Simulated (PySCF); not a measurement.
Members of one family of related compounds. Method used: TDDFT PBE0/def2-SVPD, vertical, gas phase, core orbitals frozen in the response (PySCF 2.14.0, density-fitted response routines). Geometries: PBE0-D3(BJ)/def2-SVP; one conformer of each isolated species. Triplets are in the Tamm–Dancoff approximation. 'Strongest' means the level of largest summed f among the lowest 10 singlets; it needn't be the same kind of state in each. Relativistic effects are left out although some hold elements past zinc.

Question: Rank by computed lowest singlet excitation energy, lowest first.
A. `FC[SiH2][GeH3]`
B. `C#C[SiH2][GeH3]`
C. `CO[SiH2][GeH3]`
D. `[SiH2]([GeH3])C=O`

Answer: D (3.26 eV), B (5.84 eV), C (6.61 eV), A (7.00 eV).

```csv
SMILES,S1 (eV),gap (eV),f (strongest),T1 (eV),f (S1),LUMO (eV),S1 mainly
O=C[SiH2][GeH3],3.26,5.47,0.09,2.54,0.000,-1.76,H→L (98%)
C#C[SiH2][GeH3],5.84,7.43,0.26,4.75,0.002,-0.40,H→L+1 (71%)
CO[SiH2][GeH3],6.61,7.95,0.18,5.97,0.008,-0.15,H→L (48%)
FC[SiH2][GeH3],7.00,8.05,0.36,6.27,0.135,-0.14,H→L (65%)
```

H and L stand for HOMO and LUMO.

Mean S1 by what the SMILES shows (count): single bonds only 6.80 eV (2); a double or triple bond but no aromatic ring 4.55 eV (2).

- `O=C[SiH2][GeH3]`: Löwdin shares by element: HOMO oxygen 49%, carbon 22%, silicon 13%, hydrogen 10% or more; LUMO carbon 41%, oxygen 35%, silicon 12%, hydrogen 6% or more.
- `C#C[SiH2][GeH3]`: Löwdin shares by element: HOMO carbon 46%, germanium 20%, silicon 17% (atoms not listed hold the other 17%); LUMO carbon 46%, silicon 17%, germanium 16% (atoms not listed hold the other 21%).
- `CO[SiH2][GeH3]`: Löwdin shares by element: HOMO germanium 28%, silicon 27%, oxygen 15%, hydrogen 9% or more (atoms not listed hold the other 20%); LUMO silicon 32%, germanium 20%, hydrogen 18% or more (atoms not listed hold the other 30%).
- `FC[SiH2][GeH3]`: Löwdin shares by element: HOMO germanium 32%, silicon 30%, carbon 12%, hydrogen 6% or more (atoms not listed hold the other 20%); LUMO germanium 27%, silicon 24%, carbon 7%, hydrogen 7% or more (atoms not listed hold the other 35%).

Run times: 4 timed runs behind this (TDDFT PBE0/def2-SVPD; inputs of 10 to 12 atoms) took 37 s to 3.2 min of wall time each, on one thread (processor not recorded).
